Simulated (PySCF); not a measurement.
Isomers of C7H9P. Method used: PySCF, TDDFT B3LYP/def2-SVPD, vertical, gas phase, core orbitals frozen in the response. Geometries: GFN2-xTB; one conformer of each isolated species. Triplets are in the Tamm–Dancoff approximation.

A. `c1c(C)cc(pc1)C`
B. `C=CC=C=PC1CC1`
C. `C=CC1=CP(C)C=C1`
D. `C=Cc1ccc(C)[pH]1`

Lowest singlet levels (six at most, fewer where fewer were computed) with oscillator strengths:

1. 270 nm (f 0.013); 250 nm (f 0.136); 247 nm (f 0.020); 234 nm (f 0.000); 214 nm (f 0.283); 202 nm (f 0.002); T1 3.19 eV
2. 295 nm (f 0.152); 281 nm (f 0.053); 243 nm (f 0.103); 225 nm (f 0.020); 212 nm (f 0.542); 205 nm (f 0.007); T1 2.70 eV
3. 326 nm (f 0.218); 266 nm (f 0.033); 241 nm (f 0.043); 231 nm (f 0.037); 224 nm (f 0.001); 214 nm (f 0.033); T1 2.30 eV
4. 316 nm (f 0.002); 300 nm (f 0.000); 262 nm (f 0.044); 238 nm (f 0.997); 230 nm (f 0.004); 208 nm (f 0.076); T1 2.94 eV

Problem. Which spectrum belongs to which structure?

Solution. 1 = A, 2 = C, 3 = D, 4 = B.
- A: S1 at 4.60 eV, HOMO→LUMO+1 (51%), HOMO-1→LUMO (34%), HOMO→LUMO (12%); Löwdin shares by element: HOMO carbon 43% or more, phosphorus 30% (atoms not listed hold the other 27%); LUMO carbon 47% or more, phosphorus 33% (atoms not listed hold the other 20%); HOMO -6.48 and LUMO -1.37 eV.
- B: S1 at 3.93 eV, HOMO→LUMO (90%); Löwdin shares by element: HOMO carbon 52% or more, phosphorus 19% (atoms not listed hold the other 29%); LUMO carbon 45% or more, phosphorus 40% (atoms not listed hold the other 15%); HOMO -6.47 and LUMO -1.46 eV.
- C: S1 at 4.20 eV, HOMO→LUMO (90%); Löwdin shares by element: HOMO carbon 65% or more (atoms not listed hold the other 35%); LUMO carbon 45% or more, phosphorus 12% (atoms not listed hold the other 42%); HOMO -6.17 and LUMO -1.61 eV.
- D: S1 at 3.80 eV, HOMO→LUMO (95%); Löwdin shares by element: HOMO carbon 65% or more (atoms not listed hold the other 35%); LUMO carbon 57% or more (atoms not listed hold the other 43%); HOMO -5.80 and LUMO -1.68 eV.
B and D have S1 within 0.13 eV of each other; their strongest listed levels stand at 5.21 eV (f 0.997) and 3.80 eV (f 0.218).

Run times: 4 timed runs behind this (TDDFT B3LYP/def2-SVPD; inputs of 17 atoms) needed 40 to 72 s of wall time each, on one thread of Arm Neoverse N1 or Arm Neoverse V2 (where recorded). Some hosts were shared, so the times are rough.
